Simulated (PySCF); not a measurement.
PySCF input (MN15/def2-TZVPD):

```python
from pyscf import gto, scf, dft

mol = gto.M(
    atom='''
    Sn   -0.22632255   -0.10713605   -0.18719715
    O     1.25384322    0.49019374    1.01936476
    H     1.28538196    1.43525240    1.20493941
    ''',
    basis='def2-tzvpd',
    ecp='def2-tzvp',
    charge=0,
    spin=1,
    verbose=4,
)

mf = dft.UKS(mol, xc='mn15').density_fit(auxbasis='def2-universal-jkfit')
mf.grids.level = 4
mf.conv_tol = 1e-9
mf.max_cycle = 100
mf.max_memory = 1500
mf.kernel()
if not mf.converged:
    mf = mf.newton()
    mf.kernel(mf.make_rdm1())
for _ in range(2):
    mo, _, stable, _ = mf.stability(return_status=True)
    if stable:
        break
    mf.kernel(mf.make_rdm1(mo, mf.mo_occ))
mf.analyze()
```

Output:

```
ECP def2-tzvp not found for  H
ECP def2-tzvp not found for  O
PySCF version 2.14.0

[INPUT] verbose = 4
[INPUT] num. atoms = 3
[INPUT] num. electrons = 31
[INPUT] charge = 0
[INPUT] spin (= nelec alpha-beta = 2S) = 1
[INPUT] symmetry False subgroup None
[INPUT] Mole.unit = angstrom
[INPUT] Symbol           X                Y                Z      unit          X                Y                Z       unit  Magmom
[INPUT]  1 Sn    -0.226322550000  -0.107136050000  -0.187197150000 AA   -0.427687635313  -0.202457792568  -0.353751344799 Bohr   0.0
[INPUT]  2 O      1.253843220000   0.490193740000   1.019364760000 AA    2.369420288943   0.926331916576   1.926320217433 Bohr   0.0
[INPUT]  3 H      1.285381960000   1.435252400000   1.204939410000 AA    2.429019869857   2.712233955625   2.277005481595 Bohr   0.0

nuclear repulsion = 55.4713808390457
number of shells = 37
number of NR pGTOs = 163
number of NR cGTOs = 105
basis = def2-tzvpd
ecp = def2-tzvp

******** <class 'pyscf.df.df_jk.DFUKS'> ********
method = DFUKS
initial guess = minao
damping factor = 0
level_shift factor = 0
DIIS = <class 'pyscf.scf.diis.CDIIS'>
diis_start_cycle = 1
diis_space = 8
diis_damp = 0
SCF conv_tol = 1e-09
SCF conv_tol_grad = None
SCF max_cycles = 100
direct_scf = False
number electrons alpha = 16  beta = 15
XC library pyscf.dft.libxc version 7.1.2
    S. Lehtola, C. Steigemann, M. J. T. Oliveira, and M. A. L. Marques,  SoftwareX 7, 1–5 (2018)
XC functionals = mn15
    H. S. Yu, X. He, S. L. Li, and D. G. Truhlar,  Chem. Sci. 7, 5032–5051 (2016)
    H. S. Yu, X. He, S. L. Li, and D. G. Truhlar,  Chem. Sci. 7, 5032–5051 (2016)
radial grids:
    Treutler-Ahlrichs [JCP 102, 346 (1995); DOI:10.1063/1.469408] (M4) radial grids

becke partition: Becke, JCP 88, 2547 (1988); DOI:10.1063/1.454033
pruning grids: <function nwchem_prune>
grids dens level: 4
symmetrized grids: False
atomic radii adjust function: <function treutler_atomic_radii_adjust>
small_rho_cutoff = 0
Set gradient conv threshold to 3.16228e-05
tot grids = 76096
******** <class 'pyscf.df.df.DF'> ********
auxbasis = def2-universal-jkfit
init E= -253.064914088017
  alpha nocc = 16  HOMO = -0.613263696706715  LUMO = -0.60414284617745
  beta  nocc = 15  HOMO = -0.775099072804145  LUMO = -0.613263696706714

WARN: HOMO -0.613263696706715 >= LUMO -0.613263696706714
[...]
  beta  nocc = 15  HOMO = -0.332083216314604  LUMO = -0.0720698429972835
  HOMO = -0.187825905122  LUMO = -0.0720698429973  gap/eV = 3.14988
Extra cycle  E= -289.626974204766  delta_E= -6.98e-11  |g|= 5.55e-06  |ddm|= 3.22e-05
converged SCF energy = -289.626974204766  <S^2> = 0.75322071  2S+1 = 2.0032181
uhf_internal: lowest eigs of H = [0.01794601 0.18819093 0.27846873]
<class 'pyscf.df.df_jk.DFUKS'> wavefunction is stable in the internal stability analysis
**** SCF Summaries ****
Total Energy =                        -289.626974204766043
Nuclear Repulsion Energy =              55.471380839045665
One-electron Energy =                 -590.818384883819249
Two-electron Energy =                  245.720029840007555
Two-electron Coulomb Energy =          272.108945940632566
DFT Exchange-Correlation Energy =      -26.388916100625003
HOMO-LUMO gap [eV] =                     3.149882890632616
**** MO energy ****
                             alpha | beta                alpha | beta
MO #1   energy= -18.803899035857   | -18.8032550577663  occ= 1 | 1
MO #2   energy= -4.9290044158828   | -4.92951966365934  occ= 1 | 1
MO #3   energy= -3.3645407783952   | -3.36402896036262  occ= 1 | 1
MO #4   energy= -3.35389550830235  | -3.35346894793598  occ= 1 | 1
MO #5   energy= -3.35263166162625  | -3.35147806886639  occ= 1 | 1
MO #6   energy= -1.07890077157955  | -1.07796068246459  occ= 1 | 1
MO #7   energy= -1.06564333195313  | -1.06468022804005  occ= 1 | 1
MO #8   energy= -1.06507975454089  | -1.0606053207904   occ= 1 | 1
MO #9   energy= -1.06377625185957  | -1.05896832880708  occ= 1 | 1
MO #10  energy= -1.05729086498269  | -1.05319333192036  occ= 1 | 1
MO #11  energy= -0.983574224790001 | -0.981662546350083 occ= 1 | 1
MO #12  energy= -0.542113024165111 | -0.531885373042741 occ= 1 | 1
MO #13  energy= -0.443167892016131 | -0.427695411741436 occ= 1 | 1
MO #14  energy= -0.358031168134206 | -0.357725400408022 occ= 1 | 1
MO #15  energy= -0.343171395487993 | -0.332083216314604 occ= 1 | 1
MO #16  energy= -0.187825905122068 | -0.0720698429972835 occ= 1 | 0
MO #17  energy= -0.0794140852260377 | -0.0461263813921526 occ= 0 | 0
MO #18  energy= 0.000191546023753375 | 0.00962897688211584 occ= 0 | 0
MO #19  energy= 0.0378345832055196 | 0.0592183646018398 occ= 0 | 0
MO #20  energy= 0.0867879605298568 | 0.0996675677431327 occ= 0 | 0
MO #21  energy= 0.0942961302172925 | 0.119661538791145  occ= 0 | 0
MO #22  energy= 0.0966569204316044 | 0.125609505683359  occ= 0 | 0
MO #23  energy= 0.104532661052216  | 0.127098562733165  occ= 0 | 0
MO #24  energy= 0.118648109712847  | 0.130378508568701  occ= 0 | 0
MO #25  energy= 0.122311717185174  | 0.146886646054414  occ= 0 | 0
MO #26  energy= 0.14108614092007   | 0.149160997481575  occ= 0 | 0
MO #27  energy= 0.151874587539273  | 0.159083835490461  occ= 0 | 0
MO #28  energy= 0.179259190145252  | 0.210336805669696  occ= 0 | 0
MO #29  energy= 0.203667715224834  | 0.212325071139211  occ= 0 | 0
MO #30  energy= 0.20856138587129   | 0.218232272135103  occ= 0 | 0
MO #31  energy= 0.221656240793205  | 0.23236655426891   occ= 0 | 0
MO #32  energy= 0.281177545672153  | 0.282194331925381  occ= 0 | 0
MO #33  energy= 0.28119217977865   | 0.282424046378916  occ= 0 | 0
MO #34  energy= 0.288427916059738  | 0.301165508902022  occ= 0 | 0
MO #35  energy= 0.306532060732895  | 0.323853753481925  occ= 0 | 0
MO #36  energy= 0.310082323672816  | 0.325223470737359  occ= 0 | 0
MO #37  energy= 0.331331883854563  | 0.332222933778299  occ= 0 | 0
MO #38  energy= 0.336710392960908  | 0.341058296740736  occ= 0 | 0
MO #39  energy= 0.3847041719143    | 0.398451285000474  occ= 0 | 0
MO #40  energy= 0.40100459059687   | 0.407369799295137  occ= 0 | 0
MO #41  energy= 0.4229488347234    | 0.427659037219509  occ= 0 | 0
MO #42  energy= 0.496999402388717  | 0.496396019437936  occ= 0 | 0
MO #43  energy= 0.507556648681238  | 0.50889613259543   occ= 0 | 0
MO #44  energy= 0.542069044582934  | 0.549342536711099  occ= 0 | 0
MO #45  energy= 0.5685446191316    | 0.567301934163619  occ= 0 | 0
MO #46  energy= 0.616800178333541  | 0.628702076472315  occ= 0 | 0
MO #47  energy= 0.700113612297078  | 0.70926539701368   occ= 0 | 0
MO #48  energy= 0.706986931666794  | 0.728442315865039  occ= 0 | 0
MO #49  energy= 0.726142218742345  | 0.754735628479345  occ= 0 | 0
MO #50  energy= 0.730958893390248  | 0.774888915042804  occ= 0 | 0
MO #51  energy= 0.737201150147088  | 0.788734930340815  occ= 0 | 0
MO #52  energy= 0.750756460293152  | 0.792493624798076  occ= 0 | 0
MO #53  energy= 0.791559806248795  | 0.805354119302458  occ= 0 | 0
MO #54  energy= 0.825834911398182  | 0.857984648350707  occ= 0 | 0
MO #55  energy= 0.849362407218962  | 0.865234228180537  occ= 0 | 0
MO #56  energy= 0.887391501197193  | 0.910743535085619  occ= 0 | 0
MO #57  energy= 0.965217847048738  | 0.984799822761108  occ= 0 | 0
MO #58  energy= 1.01418626360221   | 1.02181449432868   occ= 0 | 0
MO #59  energy= 1.04433747984318   | 1.05727885402356   occ= 0 | 0
MO #60  energy= 1.05412568169754   | 1.09025434008841   occ= 0 | 0
MO #61  energy= 1.10809093663866   | 1.12647715778338   occ= 0 | 0
MO #62  energy= 1.17810928747041   | 1.19809482873994   occ= 0 | 0
MO #63  energy= 1.17986263166312   | 1.22984606489647   occ= 0 | 0
MO #64  energy= 1.19504674147625   | 1.23062136259331   occ= 0 | 0
MO #65  energy= 1.24359285943713   | 1.27523970027888   occ= 0 | 0
MO #66  energy= 1.28955010395965   | 1.30368716342633   occ= 0 | 0
MO #67  energy= 1.62743097713133   | 1.62646758527098   occ= 0 | 0
MO #68  energy= 1.72371301497678   | 1.72566290094134   occ= 0 | 0
MO #69  energy= 1.8174994873579    | 1.81890678447756   occ= 0 | 0
MO #70  energy= 1.84211751356218   | 1.84244051248855   occ= 0 | 0
MO #71  energy= 2.05058918344388   | 2.05584085599903   occ= 0 | 0
MO #72  energy= 2.14371205109914   | 2.145495437413     occ= 0 | 0
MO #73  energy= 2.21470889914061   | 2.24706569602103   occ= 0 | 0
MO #74  energy= 2.21641071330865   | 2.24870117088873   occ= 0 | 0
MO #75  energy= 2.26433393507326   | 2.2854215698281    occ= 0 | 0
MO #76  energy= 2.27865933076943   | 2.3012723653948    occ= 0 | 0
MO #77  energy= 2.28661636336096   | 2.30318529992067   occ= 0 | 0
MO #78  energy= 2.38552966344133   | 2.39217935529868   occ= 0 | 0
MO #79  energy= 2.39888779683356   | 2.41785833321772   occ= 0 | 0
MO #80  energy= 2.45802665699991   | 2.48508380435239   occ= 0 | 0
MO #81  energy= 2.50334956817598   | 2.51083506655985   occ= 0 | 0
MO #82  energy= 2.77139606423128   | 2.7703168868894    occ= 0 | 0
MO #83  energy= 2.83036502079809   | 2.83348069837575   occ= 0 | 0
MO #84  energy= 2.96397100395868   | 2.9692129756212    occ= 0 | 0
MO #85  energy= 3.19108325676617   | 3.19583699696213   occ= 0 | 0
MO #86  energy= 3.27586532859027   | 3.2854415083298    occ= 0 | 0
MO #87  energy= 3.82834587492291   | 3.82907320316635   occ= 0 | 0
MO #88  energy= 5.0559298079964    | 5.05607696793367   occ= 0 | 0
MO #89  energy= 5.08826619700639   | 5.08874774253487   occ= 0 | 0
MO #90  energy= 5.13975725543419   | 5.13776056720315   occ= 0 | 0
MO #91  energy= 5.20580429275427   | 5.20363506873074   occ= 0 | 0
MO #92  energy= 5.33843835390478   | 5.3382121667403    occ= 0 | 0
MO #93  energy= 5.352573875953     | 5.35294555534719   occ= 0 | 0
MO #94  energy= 6.0653459000435    | 6.06884397624721   occ= 0 | 0
MO #95  energy= 6.30213621485433   | 6.30310667437217   occ= 0 | 0
MO #96  energy= 6.33471327820897   | 6.33761123397833   occ= 0 | 0
MO #97  energy= 6.35831958645905   | 6.3577911521142    occ= 0 | 0
MO #98  energy= 6.58038695842284   | 6.58006422175565   occ= 0 | 0
MO #99  energy= 6.84909679119161   | 6.85221394060557   occ= 0 | 0
MO #100 energy= 35.4490060658737   | 35.4582454683371   occ= 0 | 0
MO #101 energy= 36.3082972607127   | 36.3090438291252   occ= 0 | 0
MO #102 energy= 36.3091389814592   | 36.3288421033235   occ= 0 | 0
MO #103 energy= 36.551212638714    | 36.5525430248077   occ= 0 | 0
MO #104 energy= 41.909643421604    | 41.9118195721466   occ= 0 | 0
[...]
```
